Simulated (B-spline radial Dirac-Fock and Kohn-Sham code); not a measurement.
## Core and valence levels of Np⁵³⁺

System: Np⁵³⁺, 1s2 2s2 2p6 3s2 3p6 3d10 4s2 4p6 4d4; nuclear rms radius 5.7436 fm (A = 237).

Model: ΔSCF Dirac-Fock with Breit, self-energy and vacuum polarisation, finite nucleus, configuration average. Program: a radial B-spline solver. Electron correlation is not included. Energies are counted from the vacuum level.

All terms are in eV, carry their sign (relaxation lowers the binding energy) and add up to the binding energy; ⟨r⟩ is the mean radius of the orbital in the initial state.

| subshell | −ε (Koopmans) | relaxation | Gaunt | retardation | QED | binding energy | ⟨r⟩ (bohr) |
| --- | --- | --- | --- | --- | --- | --- | --- |
| K (1s) | 122348.9 | -69.43 | -555.32 | 54.23 | -266.15 | 121512.2 | 0.013 |
| L1 (2s) | 25408.9 | -28.54 | -69.49 | 5.57 | -44.39 | 25272.0 | 0.056 |
| L2 (2p1/2) | 24585.7 | -34.08 | -115.07 | 10.87 | -3.71 | 24443.7 | 0.045 |
| L3 (2p3/2) | 20538.5 | -28.21 | -73.18 | 17.30 | -5.86 | 20448.5 | 0.055 |
| M1 (3s) | 8521.3 | -7.55 | -15.20 | 1.31 | -10.72 | 8489.2 | 0.143 |
| M2 (3p1/2) | 8155.2 | -8.62 | -24.46 | 1.99 | -1.24 | 8122.9 | 0.134 |
| M3 (3p3/2) | 7184.3 | -6.87 | -15.46 | 3.78 | -1.66 | 7164.1 | 0.152 |
| M4 (3d3/2) | 6619.3 | -9.12 | -11.22 | 1.08 | 0.71 | 6600.8 | 0.131 |
| M5 (3d5/2) | 6423.9 | -8.43 | -8.13 | 1.19 | 0.23 | 6408.8 | 0.136 |
| N1 (4s) | 3917.0 | -1.18 | -4.98 | 0.52 | -3.44 | 3907.9 | 0.291 |
| N2 (4p1/2) | 3744.5 | -1.32 | -7.73 | 0.71 | -0.38 | 3735.7 | 0.286 |
| N3 (4p3/2) | 3429.6 | -1.04 | -4.91 | 1.32 | -0.54 | 3424.4 | 0.312 |
| N4,5 (4d) | 3146.9 | -1.15 | -2.81 | 0.49 | 0.12 | 3143.5 | 0.306 |

For the deepest level, K (1s), the Breit terms make up -0.412 % of the binding energy, QED -0.219 % and orbital relaxation -0.057 %.

Going to the tabulated ground configuration of the next ion removes an electron from N4,5 (4d), computed at 3143.5 eV. NIST lists 3181 ± 5 eV as the ionisation energy of this species (theoretical), +37.46 eV from the computed value. Where a p, d or f shell is open in either ion the computed value averages over both j values and all terms, while the table refers to the lowest levels; that difference holds spin-orbit splitting (largest in heavy or highly charged ions), term energies where several electrons share open shells, and correlation, and it can reach 10 % or more.
